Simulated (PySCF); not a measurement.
Below is a simulated gas-phase Si 2p photoelectron spectrum of `[GeH3][SiH2]OC`.

Every computed line was given a Gaussian of 0.7 eV full width at half maximum and an area set by the number of equivalent atoms (split 2:1 within a doublet); the highest printed point is 100. The calculation used delta-SCF UKS SCAN, pcX-2 on the ionised atom, pcseg-1 elsewhere, spin-free X2C (PySCF).

(binding energy (eV), intensity): (106.1, 0), (106.2, 1), (106.3, 3), (106.4, 7), (106.5, 15), (106.6, 27), (106.7, 44), (106.8, 63), (106.9, 81), (107.0, 95), (107.1, 100), (107.2, 97), (107.3, 89), (107.4, 80), (107.5, 71), (107.6, 64), (107.7, 57), (107.8, 49), (107.9, 39), (108.0, 28), (108.1, 19), (108.2, 11), (108.3, 6), (108.4, 3), (108.5, 1), (108.6, 0), (108.7, 0)

Q: How many maxima does the curve show, and how many computed lines lie under it?

A: The curve has 1 maximum (at 107.1 eV). Under it lie 2 lines from 1 inequivalent silicon site, drawn as a 2p3/2, 2p1/2 pair. At this width some lines have no maximum of their own.

Q: Decompose the envelope and assign each component. Numbering: `[CH3:1][O:2][SiH2:3][GeH3:4]`.

A: 
```csv
position (eV),relative area,line,atoms,environment
107.07,0.67,Si 2p3/2,Si3,oxygen-bound silicon
107.69,0.33,Si 2p1/2,Si3,oxygen-bound silicon
```

Shake-up satellites, vibrational structure and lifetime widths aren't simulated. Spin–orbit and ligand-field terms were added within each 2p shell after the spin-free SCF. 2p1/2 minus 2p3/2 (ligand field included): Si 0.62 eV. Geometry: PBE0-D3(BJ)/def2-SVP, one conformer, isolated molecule.

Hardware: one thread, Arm Neoverse N1, shared host. Cost: 38 s of wall time.

Shape of the structure used: `[CH3:1][O:2][SiH2:3][GeH3:4]`: C1–O2–Si3–Ge4 -178°.
